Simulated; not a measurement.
Harmonic frequencies (cm⁻¹) at PBE0-D4/def2-TZVP from the program: 100, 104, 114, 167, 183, 191, 203, 389, 498, 505, 531, 566, 741, 794, 799, 874, 932, 934, 1274, 1439, 1440, 2218, 2230, 2242, 3052, 3144, 3146.

Task: Which molecule is it?
A. `C[SiH2][SiH](Cl)Cl`
B. `[GeH3][SiH2][GeH3]`
C. `[SiH3]C[SiH](Cl)Cl`
D. `C[Si]([SiH3])(Cl)Cl`

Result: D.

Wall-clock times of runs on species here: PBE0-D4/def2-TZVP vibrational analysis (4 runs), 1.8 to 4 min each. They ran on 4 threads of Arm Neoverse V1 or Intel Xeon Platinum 8488C (where recorded). Some shared hosts; development build.
